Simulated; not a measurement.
`C[O][Al]([OH])[O]C` + `C[O][Ga]([OH])[SH]` → `C[O][Ga]([SH])[O]C` + `C[O][Al]([OH])[OH]`  (substitution at a C–O bond)

Calculated with an electronic-structure code (gas phase, PBE0-D4/def2-TZVP geometries, no zero-point term in ΔE). CBS: MP2 limit from def2 TZ/QZ plus the TZ coupled-cluster correction, frozen cores. DFT in def2-TZVPP. B3LYP here is the variant with VWN-RPA as its local correlation; programs differ in this. For Ga outer-core shells are correlated without core-valence functions, which leaves a few kJ/mol of doubt a bond. Scalar relativity is left out up to krypton. Each species was taken in one conformer, which may not be the lowest.

```csv
level,ΔE (kcal/mol),difference from CCSD(T)/CBS
r2SCAN-D4,-1.5,0.3
PBE0-D4,-1.2,0.6
B3LYP-D4,-1.3,0.5
ωB97X-V,-1.4,0.4
ωB97M-V,-1.4,0.4
PBE,-1.3,0.5
r2SCAN,-1.5,0.3
PBE0,-1.1,0.7
B3LYP,-1.1,0.7
SCS-MP2/def2-TZVPP,-1.8,0.0
CCSD(T)/def2-TZVPP,-1.9,-0.1
HF/def2-QZVPP,-0.7,1.1
MP2/def2-QZVPP,-1.9,-0.1
SCS-MP2/def2-QZVPP,-1.7,0.1
MP2/CBS(def2),-1.9,-0.1
CCSD/CBS(def2),-1.6,0.2
CCSD(T)/CBS,-1.8,0
```

Largest T1 diagnostic among the species: 0.014.

In def2-TZVPP, CCSD(T) changes the Hartree–Fock value by −1.1 kcal/mol (the triples alone add −0.2 kcal/mol) and MP2 changes it by −1.2 kcal/mol.

CCSD(T)/CBS has its own doubt, a few kJ/mol and more with outer-core shells, so smaller differences from it don't rank the levels.

Wall times of runs on species here (10 to 13 atoms): PBE0-D4/def2-TZVPP single point (4 runs), 2.6 to 6 s each on 2 to 4 threads, plus one NVIDIA H100 GPU for one of the runs; PBE0-D4/def2-TZVP vibrational analysis (2 runs), 1.9 to 3.8 min each on 4 threads. They ran on various AMD EPYC and Arm Neoverse processors. The hosts and some GPUs were shared with other jobs. The program was a development build.
